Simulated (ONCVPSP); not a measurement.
## Pseudopotential generation for Xe: ONCV, LDA (Perdew-Wang 92), scalar-relativistic.

```json
{
  "Element": "Xe",
  "Generator": "ONCVPSP 4.0.1",
  "Type": "optimised norm-conserving Vanderbilt (ONCV)",
  "Functional": "LDA (Perdew-Wang 92)",
  "Relativity": "scalar-relativistic",
  "Frozen core": "[Kr]",
  "Valence charge": "18",
  "Reference configuration": "4d10 5s2 5p6",
  "Partial waves": "5s: rc 1.40 bohr, ncon 5, nbas 9, qcut 4.7 1/bohr, 1 projector; 5p: rc 1.90 bohr, ncon 3, nbas 7, qcut 3.6 1/bohr, 2 projectors, debl 0.8 Ha; 4d: rc 1.25 bohr, ncon 3, nbas 8, qcut 12.9 1/bohr, 2 projectors, debl 2.1 Ha",
  "Local potential": "polynomial inside 1.10 bohr (lpopt 5, dvloc0 0 Ha)",
  "Core correction": "Teter function, fcfact 5.5, rcfact 1.35"
}
```

All-electron outer shells of the reference configuration (LDA (PZ), scalar-relativistic, ld1.x):

| shell | level (eV) | outermost node (bohr) | outermost maximum (bohr) |
| --- | --- | --- | --- |
| 4s | -196.99 | 0.36 | 0.66 |
| 4p | -141.02 | 0.36 | 0.69 |
| 4d | -59.45 | 0.34 | 0.75 |
| 5s | -19.98 | 0.85 | 1.63 |
| 5p | -8.39 | 0.92 | 1.91 |

Q: Is a potential produced?

A: No. ONCVPSP 4.0.1 stopped with "ERROR pspot: first pseudo wave function has node, program will stop": the optimised pseudo-wave of the first projector has a node, so the radial equation cannot be inverted for a potential. It happened in the s channel.

Run time: the ONCVPSP run behind this lasted 0.19 s of wall time on one thread (processor not recorded).
